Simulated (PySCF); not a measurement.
Ga(H)(OH)2(OH2) (GaH₅O₃), SMILES O.[GaH]([OH])[OH] (of its parts, which are bonded in the computed structure), neutral, multiplicity 1. Atoms are numbered in the order given.

```xyz
9

Ga     0.3118     0.3660     0.0000
H      1.7438     0.9819     0.0000
O     -0.7261     0.2313     1.4834
H     -0.4451     0.7337     2.2521
O     -0.7261     0.2313    -1.4834
H     -0.4451     0.7337    -2.2521
O      0.2283    -1.7470     0.0000
H     -0.3641    -1.7592    -0.7748
H     -0.3641    -1.7592     0.7748
```
Charge 0, spin multiplicity 1.

Coordinates come from a PBE0-D3(BJ)/def2-SVP optimisation. The structure was generated by enumeration; whether it is a known compound was not checked. One conformer was computed; it need not be the lowest.

Computed with HF/pcSseg-1 (PySCF).

GIAO shieldings, no solvent; atoms alike by connectivity are averaged. δ = σ(ref) − σ: ¹H against TMS (σ = 31.99 ppm); ¹⁷O against H2O (σ = 333.0 ppm), references at their B3LYP-D3(BJ)/def2-TZVP geometries, non-relativistic.

Computed chemical shifts:
```json
[
 {"nucleus": "¹H", "atoms": "H8, H9", "count": "2", "δ (ppm)": "4.96"},
 {"nucleus": "¹H", "atoms": "H2", "count": "1", "δ (ppm)": "4.38"},
 {"nucleus": "¹H", "atoms": "H4, H6", "count": "2", "δ (ppm)": "1.24"},
 {"nucleus": "¹⁷O", "atoms": "O7", "count": "1", "δ (ppm)": "51.3"},
 {"nucleus": "¹⁷O", "atoms": "O3, O5", "count": "2", "δ (ppm)": "11.9"}
]
```
